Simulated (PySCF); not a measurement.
B3LYP has the VWN-RPA correlation part, as in Gaussian. 

Computed with B3LYP-D3(BJ)/def2-TZVP (PySCF).

```python
import json, numpy as np
from pyscf import gto, dft
from fastk import lowrank_exchange
atoms = """
C      1.549890     0.057731    -0.161490
C      0.338783    -0.455219    -0.338331
C     -0.933326     0.313057    -0.162459
O     -1.790606    -0.285193     0.810295
H      2.446391    -0.534302    -0.293923
H      1.687059     1.097420     0.115365
H      0.221350    -1.500967    -0.607931
H     -1.512311     0.312318    -1.088472
H     -0.711479     1.356235     0.092971
H     -1.295751    -0.361079     1.633974
"""
def scf(charge, spin, dm0=None):
    mol = gto.M(atom=atoms, basis='def2-tzvp', ecp={}, charge=charge, spin=spin, verbose=4, max_memory=5040)
    mf = dft.KS(mol, xc='b3lyp').density_fit(auxbasis="def2-universal-jkfit")
    mf.disp = 'd3bj'
    mf.grids.level = 3
    mf.conv_tol = 1e-8
    mf.max_cycle = 60
    mf.kernel(dm0)
    if not mf.converged:
        mf = mf.newton().run(mf.mo_coeff, mf.mo_occ).undo_soscf()
    return mf
mf = scf(0, 0)
lowrank_exchange(mf)  # same exchange matrices as the stock routine, built faster for response steps
e, occ = np.ravel(mf.mo_energy), np.ravel(mf.mo_occ)
ev = 27.211386245988
occupied, empty = np.sort(e[occ > 0]) * ev, np.sort(e[occ == 0]) * ev
print("highest occupied levels (eV):", np.round(occupied[-6:], 3))
print("lowest empty levels (eV):", np.round(empty[:6], 3))
res = dict(converged=bool(mf.converged), energy=mf.e_tot, dispersion=float(mf.get_dispersion()) if mf.do_disp() else 0.0, nlc=bool(mf.do_nlc()), nao=mf.mol.nao, cycles=mf.cycles,
           occupied=occupied[-8:].tolist(), empty=empty[:8].tolist(), dipole=mf.dip_moment().tolist(), s2=float(mf.spin_square()[0]),
           mulliken=mf.mulliken_pop(verbose=3)[1].tolist(), meta_lowdin=mf.mulliken_meta(verbose=3)[1].tolist())
mf.grids = dft.gen_grid.Grids(mf.mol).set(level=1).build()  # coarser grid for the response steps
for singlet, n in ((True, 6), (False, 3)):
    td = mf.TDA(); td.singlet = singlet; td.nstates = n; td.conv_tol = 1e-4; td.kernel(); td.analyze(verbose=3)
    res["singlets" if singlet else "triplets"] = dict(e=(td.e * ev).tolist(), converged=np.ravel(td.converged).tolist(), f=td.oscillator_strength().tolist() if singlet else None)
dm = mf.make_rdm1()
res["vertical"] = []
for charge, spin in [(1, 1)]:
    ion = scf(charge, spin, np.array([dm / 2, dm / 2]) if dm.ndim == 2 else dm.sum(0))
    res["vertical"].append(dict(charge=charge, spin=spin, energy=ion.e_tot, converged=bool(ion.converged), s2=float(ion.spin_square()[0]), homo=float(np.ravel(ion.mo_energy)[np.ravel(ion.mo_occ) > 0].max() * ev)))
json.dump(res, open("result.json", "w"))
```

Output (fastk is a local helper that only speeds up exchange builds; the second block of atomic charges is the meta-Löwdin one):

```
nuclear repulsion = 116.836918627635
number of shells = 68
number of NR pGTOs = 232
number of NR cGTOs = 160
basis = def2-tzvp
ecp = {}

******** <class 'pyscf.df.df_jk.DFRKS'> ********
method = DFRKS
initial guess = minao
damping factor = 0
level_shift factor = 0
DIIS = <class 'pyscf.scf.diis.CDIIS'>
diis_start_cycle = 1
diis_space = 8
diis_damp = 0
SCF conv_tol = 1e-08
SCF conv_tol_grad = None
SCF max_cycles = 60
direct_scf = False
XC library pyscf.dft.libxc version 7.1.2
    S. Lehtola, C. Steigemann, M. J. T. Oliveira, and M. A. L. Marques,  SoftwareX 7, 1–5 (2018)
XC functionals = b3lyp
    P. J. Stephens, F. J. Devlin, C. F. Chabalowski, and M. J. Frisch,  J. Phys. Chem. 98, 11623 (1994)
radial grids:
    Treutler-Ahlrichs [JCP 102, 346 (1995); DOI:10.1063/1.469408] (M4) radial grids

becke partition: Becke, JCP 88, 2547 (1988); DOI:10.1063/1.454033
grids dens level: 3
symmetrized grids: False
small_rho_cutoff = 0
Initial guess from minao.
tot grids = 115288
******** <class 'pyscf.df.df.DF'> ********
auxbasis = def2-universal-jkfit
Calc dispersion correction with DFTD3.
Parameters: xc=b3lyp, version=d3bj, atm=False
init E= -193.46377723436
  HOMO = -0.319342868036621  LUMO = -0.0869281813011256  gap/eV = 6.32433
cycle= 1 E= -193.119705914608  delta_E= 0.344  |g|= 0.696  |ddm|=  2.2
  HOMO = -0.136662526226939  LUMO = 0.0304949948101729  gap/eV = 4.54859
cycle= 2 E= -192.989726695911  delta_E= 0.13  |g|=  1.1  |ddm|= 1.65
  HOMO = -0.265433567297627  LUMO = -0.00440964979383196  gap/eV = 7.10282
cycle= 3 E= -193.209330002833  delta_E= -0.22  |g|= 0.114  |ddm|= 1.17
  HOMO = -0.277903622572509  LUMO = -0.0185355460466958  gap/eV = 7.05776
cycle= 4 E= -193.211858262102  delta_E= -0.00253  |g|= 0.0391  |ddm|= 0.102
  HOMO = -0.274255085972126  LUMO = -0.0128624119171512  gap/eV = 7.11286
cycle= 5 E= -193.212225395827  delta_E= -0.000367  |g|= 0.00901  |ddm|= 0.0309
  HOMO = -0.27436046254223  LUMO = -0.0130213499136822  gap/eV = 7.11140
cycle= 6 E= -193.212239044182  delta_E= -1.36e-05  |g|= 0.00497  |ddm|= 0.00888
  HOMO = -0.274593265221007  LUMO = -0.0131993766564236  gap/eV = 7.11289
cycle= 7 E= -193.212245284313  delta_E= -6.24e-06  |g|= 0.000484  |ddm|= 0.00348
  HOMO = -0.274583180695057  LUMO = -0.0131698763894299  gap/eV = 7.11342
cycle= 8 E= -193.21224533692  delta_E= -5.26e-08  |g|= 0.000156  |ddm|= 0.000844
  HOMO = -0.274585635006144  LUMO = -0.0131715663595457  gap/eV = 7.11344
cycle= 9 E= -193.212245342366  delta_E= -5.45e-09  |g|= 4.54e-05  |ddm|= 0.000158
  HOMO = -0.274587793016646  LUMO = -0.0131734661591238  gap/eV = 7.11345
Extra cycle  E= -193.212245342155  delta_E= 2.11e-10  |g|= 5.6e-05  |ddm|= 6.04e-05
converged SCF energy = -193.212245342155
highest occupied levels (eV): [-12.327 -11.843 -10.216  -9.238  -8.023  -7.472]
lowest empty levels (eV): [-0.358  1.097  1.781  1.901  2.329  3.223]
Calc dispersion correction with DFTD3.
Parameters: xc=b3lyp, version=d3bj, atm=False
Dipole moment(X, Y, Z, Debye):  1.50246,  0.37765,  0.22019
 ** Mulliken atomic charges  **
charge of    0C =     -0.24779
charge of    1C =     -0.14857
charge of    2C =      0.04505
charge of    3O =     -0.45308
charge of    4H =      0.11664
charge of    5H =      0.11070
charge of    6H =      0.10891
charge of    7H =      0.09660
charge of    8H =      0.07862
charge of    9H =      0.29290
 ** Mulliken atomic charges  **
charge of    0C =     -0.25692
charge of    1C =     -0.11210
charge of    2C =      0.01277
charge of    3O =     -0.54341
charge of    4H =      0.12202
charge of    5H =      0.11373
charge of    6H =      0.11509
charge of    7H =      0.12380
charge of    8H =      0.09258
charge of    9H =      0.33244
tot grids = 35552

******** <class 'pyscf.tdscf.rks.TDA'> for <class 'pyscf.df.df_jk.DFRKS'> ********
nstates = 6 singlet
deg_eia_thresh = 1.000e-03
wfnsym = None
conv_tol = 0.0001
eigh lindep = 1e-12
eigh level_shift = 0
eigh max_cycle = 100

Excitation energies (eV)
[6.32101216 7.39808756 7.68187276 7.81430213 8.03402262 8.22319456]

** Singlet excitation energies and oscillator strengths **
Excited State   1:      6.32101 eV    196.15 nm  f=0.0319
Excited State   2:      7.39809 eV    167.59 nm  f=0.0349
Excited State   3:      7.68187 eV    161.40 nm  f=0.0822
Excited State   4:      7.81430 eV    158.66 nm  f=0.2470
Excited State   5:      8.03402 eV    154.32 nm  f=0.0432
Excited State   6:      8.22319 eV    150.77 nm  f=0.0105

******** <class 'pyscf.tdscf.rks.TDA'> for <class 'pyscf.df.df_jk.DFRKS'> ********
nstates = 3 triplet
deg_eia_thresh = 1.000e-03
wfnsym = None
conv_tol = 0.0001
eigh lindep = 1e-12
eigh level_shift = 0
eigh max_cycle = 100

Excitation energies (eV)
[4.47006627 6.04928554 7.1108658 ]

** Triplet excitation energies and oscillator strengths **
Excited State   1:      4.47007 eV    277.37 nm  f=0.0000
Excited State   2:      6.04929 eV    204.96 nm  f=0.0000
Excited State   3:      7.11087 eV    174.36 nm  f=0.0000

nuclear repulsion = 116.836918627635
number of shells = 68
number of NR pGTOs = 232
number of NR cGTOs = 160
basis = def2-tzvp
ecp = {}

******** <class 'pyscf.df.df_jk.DFUKS'> ********
method = DFUKS
initial guess = minao
damping factor = 0
level_shift factor = 0
DIIS = <class 'pyscf.scf.diis.CDIIS'>
diis_start_cycle = 1
diis_space = 8
diis_damp = 0
SCF conv_tol = 1e-08
SCF conv_tol_grad = None
SCF max_cycles = 60
direct_scf = False
number electrons alpha = 16  beta = 15
XC library pyscf.dft.libxc version 7.1.2
    S. Lehtola, C. Steigemann, M. J. T. Oliveira, and M. A. L. Marques,  SoftwareX 7, 1–5 (2018)
XC functionals = b3lyp
    P. J. Stephens, F. J. Devlin, C. F. Chabalowski, and M. J. Frisch,  J. Phys. Chem. 98, 11623 (1994)
radial grids:
    Treutler-Ahlrichs [JCP 102, 346 (1995); DOI:10.1063/1.469408] (M4) radial grids

becke partition: Becke, JCP 88, 2547 (1988); DOI:10.1063/1.454033
grids dens level: 3
symmetrized grids: False
small_rho_cutoff = 0
tot grids = 115288
******** <class 'pyscf.df.df.DF'> ********
auxbasis = def2-universal-jkfit
Calc dispersion correction with DFTD3.
Parameters: xc=b3lyp, version=d3bj, atm=False
init E= -193.212245342155
  alpha nocc = 16  HOMO = -0.274586691561872  LUMO = -0.0131719929063792
  beta  nocc = 15  HOMO = -0.294830720961578  LUMO = -0.274586691561868

WARN: HOMO -0.274586691561872 >= LUMO -0.274586691561868

cycle= 1 E= -192.810222858545  delta_E= 0.402  |g|= 0.257  |ddm|= 0.466
  alpha nocc = 16  HOMO = -0.612988923331525  LUMO = -0.29930741057602
  beta  nocc = 15  HOMO = -0.597943429949069  LUMO = -0.529194413156333
  HOMO = -0.597943429949  LUMO = -0.529194413156  gap/eV = 1.87076
cycle= 2 E= -192.79879546643  delta_E= 0.0114  |g|= 0.355  |ddm|= 0.484
  alpha nocc = 16  HOMO = -0.555218654533373  LUMO = -0.256768531461468
  beta  nocc = 15  HOMO = -0.53154726612269  LUMO = -0.467949617820516
  HOMO = -0.531547266123  LUMO = -0.467949617821  gap/eV = 1.73058
cycle= 3 E= -192.835592885657  delta_E= -0.0368  |g|= 0.163  |ddm|= 0.249
  alpha nocc = 16  HOMO = -0.553623763351847  LUMO = -0.240505127993632
  beta  nocc = 15  HOMO = -0.528336864441947  LUMO = -0.460858594910764
  HOMO = -0.528336864442  LUMO = -0.460858594911  gap/eV = 1.83618
cycle= 4 E= -192.846992865007  delta_E= -0.0114  |g|= 0.0487  |ddm|= 0.144
  alpha nocc = 16  HOMO = -0.552251851531386  LUMO = -0.238945776126041
  beta  nocc = 15  HOMO = -0.521596118882098  LUMO = -0.455154085752881
  HOMO = -0.521596118882  LUMO = -0.455154085753  gap/eV = 1.80798
cycle= 5 E= -192.848093052193  delta_E= -0.0011  |g|= 0.0191  |ddm|= 0.0511
  alpha nocc = 16  HOMO = -0.552541706244981  LUMO = -0.237948886047416
  beta  nocc = 15  HOMO = -0.521705161762373  LUMO = -0.454271063057977
  HOMO = -0.521705161762  LUMO = -0.454271063058  gap/eV = 1.83498
cycle= 6 E= -192.8482769922  delta_E= -0.000184  |g|= 0.00551  |ddm|= 0.0123
  alpha nocc = 16  HOMO = -0.552933123302296  LUMO = -0.237797349767796
  beta  nocc = 15  HOMO = -0.522132088044138  LUMO = -0.454030938868609
  HOMO = -0.522132088044  LUMO = -0.454030938869  gap/eV = 1.85313
cycle= 7 E= -192.84829407826  delta_E= -1.71e-05  |g|= 0.00235  |ddm|= 0.00508
  alpha nocc = 16  HOMO = -0.553001401280793  LUMO = -0.237763005680307
  beta  nocc = 15  HOMO = -0.522335545678438  LUMO = -0.454047070458611
  HOMO = -0.522335545678  LUMO = -0.454047070459  gap/eV = 1.85822
cycle= 8 E= -192.848297070675  delta_E= -2.99e-06  |g|= 0.00133  |ddm|= 0.00219
  alpha nocc = 16  HOMO = -0.552996964187307  LUMO = -0.237750405475118
  beta  nocc = 15  HOMO = -0.522371478368616  LUMO = -0.454033429801026
  HOMO = -0.522371478369  LUMO = -0.454033429801  gap/eV = 1.85957
cycle= 9 E= -192.848298212551  delta_E= -1.14e-06  |g|= 0.000634  |ddm|= 0.00166
  alpha nocc = 16  HOMO = -0.552943793013053  LUMO = -0.237698623115161
  beta  nocc = 15  HOMO = -0.522402570626234  LUMO = -0.454018433985055
  HOMO = -0.522402570626  LUMO = -0.454018433985  gap/eV = 1.86083
cycle= 10 E= -192.848298452457  delta_E= -2.4e-07  |g|= 0.000213  |ddm|= 0.000673
  alpha nocc = 16  HOMO = -0.552935425210307  LUMO = -0.237701138152506
  beta  nocc = 15  HOMO = -0.522424385363301  LUMO = -0.454027509345377
  HOMO = -0.522424385363  LUMO = -0.454027509345  gap/eV = 1.86117
cycle= 11 E= -192.848298477439  delta_E= -2.5e-08  |g|= 8.9e-05  |ddm|= 0.00023
  alpha nocc = 16  HOMO = -0.552928378426435  LUMO = -0.237697771194505
  beta  nocc = 15  HOMO = -0.522428513298919  LUMO = -0.454027396271591
  HOMO = -0.522428513299  LUMO = -0.454027396272  gap/eV = 1.86129
cycle= 12 E= -192.848298482083  delta_E= -4.64e-09  |g|= 3.8e-05  |ddm|= 9.94e-05
  alpha nocc = 16  HOMO = -0.552923036414098  LUMO = -0.237691121633038
  beta  nocc = 15  HOMO = -0.522433103632569  LUMO = -0.454027838810859
  HOMO = -0.522433103633  LUMO = -0.454027838811  gap/eV = 1.86140
Extra cycle  E= -192.848298476467  delta_E= 5.62e-09  |g|= 0.000116  |ddm|= 9.89e-05
converged SCF energy = -192.848298476467  <S^2> = 0.75788624  2S+1 = 2.0078708
```

Cost: about 3 core-minutes (a rough figure).
